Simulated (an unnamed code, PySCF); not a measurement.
Gas-phase reaction 2 R1 → P1 + P2, each structure at its B3LYP-D3(BJ)/def2-TZVP stationary point, reached from a drawn start (curvature not checked).
P1, I3Zr (SMILES [I][Zr]([I])[I]) (charge 0, multiplicity 2):
```xyz
4

Zr     0.0000     0.0000    -0.0017
I      2.7038    -0.0098    -0.0084
I     -1.3434     2.3465    -0.0014
I     -1.3604    -2.3367     0.0116
```
R1, I2Zr (SMILES [I][Zr][I]) (charge 0, multiplicity 1, Z-matrix in Å and degrees):
```
Zr
I 1 2.6809
I 1 2.6809 2 141.60
```
P2, IZr (SMILES [Zr][I]) (charge 0, multiplicity 2):
```xyz
2

Zr    -0.0092    -0.0185    -1.3517
I      0.0092     0.0185     1.3517
```

```tsv
level	reaction energy (kcal/mol)	cost
HF/def2-SVP	-42.49	-
HF/def2-TZVPP	-44.80	-
HF/def2-QZVPP	-45.24	-
SVWN5/def2-TZVPP	-12.00	×0.5
PBE/def2-TZVPP	-23.53	×1
PBE-D3(BJ)/def2-TZVPP	-24.38	×1
PBE-D4/def2-TZVPP	-25.05	×1
BLYP/def2-TZVPP	-19.66	×1
BLYP-D3(BJ)/def2-TZVPP	-21.78	×1
BLYP-D4/def2-TZVPP	-22.62	×1
revPBE/def2-TZVPP	-27.74	×0.9
revPBE-D3(BJ)/def2-TZVPP	-29.48	×0.9
revPBE-D4/def2-TZVPP	-30.21	×0.9
r2SCAN/def2-TZVPP	-40.64	×2
r2SCAN-D3(BJ)/def2-TZVPP	-40.93	×2
r2SCAN-D4/def2-TZVPP	-40.96	×2
B97M-V/def2-TZVPP	-28.75	×4
B3LYP/def2-TZVPP	-21.29	×0.8
B3LYP-D3(BJ)/def2-TZVPP	-23.06	×0.8
PBE0-D3(BJ)/def2-TZVPP	-27.59	×0.9
PBE0-D4/def2-TZVPP	-28.03	×0.9
BHLYP/def2-TZVPP	-24.20	×1
BHLYP-D3(BJ)/def2-TZVPP	-25.67	×1
BHLYP-D4/def2-TZVPP	-27.09	×1
CAM-B3LYP/def2-TZVPP	-19.39	×2
CAM-B3LYP-D3(BJ)/def2-TZVPP	-20.61	×2
CAM-B3LYP-D4/def2-TZVPP	-20.95	×2
wB97X-V/def2-TZVPP	-15.92	×4
wB97M-V/def2-TZVPP	-11.95	×4
B2PLYP-D3(BJ)/def2-TZVPP	-21.04	×2
B2PLYP-D4/def2-TZVPP	-21.12	×2
MP2/def2-TZVPP	-19.86	-
MP2/CBS(def2-TZVPP, def2-QZVPP)	-16.95	-
SCS-MP2/def2-SVP	-21.11	-
SCS-MP2/def2-TZVPP	-16.60	-
CCSD/def2-SVP	-12.75	-
CCSD/def2-TZVPP	-13.96	-
CCSD(T)/def2-SVP	-8.27	×0.9
CCSD(T)/def2-TZVPP	-8.32	×7
MP2/CBS(def2-TZVPP, def2-QZVPP) + ΔCCSD(T)/def2-TZVPP	-5.41	×10
```

P less R. No zero-point or thermal terms; singlets are restricted closed shells; open shells are unrestricted; no spin–orbit coupling. The spin states of the d-block species are the ones drawn and need not be the lowest.

Correlated levels freeze the cores. In cc and def2 sets filled d and f shells under p-block atoms count as core. CBS(a, b) extrapolates the correlation energy as X⁻³ and adds the Hartree–Fock energy of set b.

Doubts at one or more of the structures used: a spin-contaminated determinant (HF/def2-SVP, HF/def2-TZVPP, HF/def2-QZVPP, SVWN5/def2-TZVPP, PBE/def2-TZVPP, PBE-D3(BJ)/def2-TZVPP, PBE-D4/def2-TZVPP, BLYP/def2-TZVPP, BLYP-D3(BJ)/def2-TZVPP, BLYP-D4/def2-TZVPP, revPBE/def2-TZVPP, revPBE-D3(BJ)/def2-TZVPP, revPBE-D4/def2-TZVPP, r2SCAN/def2-TZVPP, r2SCAN-D3(BJ)/def2-TZVPP, r2SCAN-D4/def2-TZVPP, B97M-V/def2-TZVPP, B3LYP/def2-TZVPP, B3LYP-D3(BJ)/def2-TZVPP, PBE0-D3(BJ)/def2-TZVPP, PBE0-D4/def2-TZVPP, BHLYP/def2-TZVPP, BHLYP-D3(BJ)/def2-TZVPP, BHLYP-D4/def2-TZVPP, CAM-B3LYP/def2-TZVPP, CAM-B3LYP-D3(BJ)/def2-TZVPP, CAM-B3LYP-D4/def2-TZVPP, wB97X-V/def2-TZVPP, wB97M-V/def2-TZVPP, B2PLYP-D3(BJ)/def2-TZVPP, B2PLYP-D4/def2-TZVPP, MP2/def2-TZVPP, MP2/CBS(def2-TZVPP, def2-QZVPP), SCS-MP2/def2-SVP, SCS-MP2/def2-TZVPP, CCSD/def2-SVP, CCSD/def2-TZVPP, CCSD(T)/def2-SVP, CCSD(T)/def2-TZVPP, MP2/CBS(def2-TZVPP, def2-QZVPP) + ΔCCSD(T)/def2-TZVPP); T1 above 0.05 (CCSD/def2-SVP, CCSD/def2-TZVPP, CCSD(T)/def2-SVP, CCSD(T)/def2-TZVPP, MP2/CBS(def2-TZVPP, def2-QZVPP) + ΔCCSD(T)/def2-TZVPP).

Programs: the unnamed code with Gaussian orbitals; PySCF for the D3/D4 terms. All values are computed, each at the level named. Elements past Kr take the def2 small-core potentials, without spin–orbit coupling.

Costs are rough ratios of core time to PBE/def2-TZVPP (about 70 s over the structures, on one shared machine); a dash marks a level with no comparable run of its own.
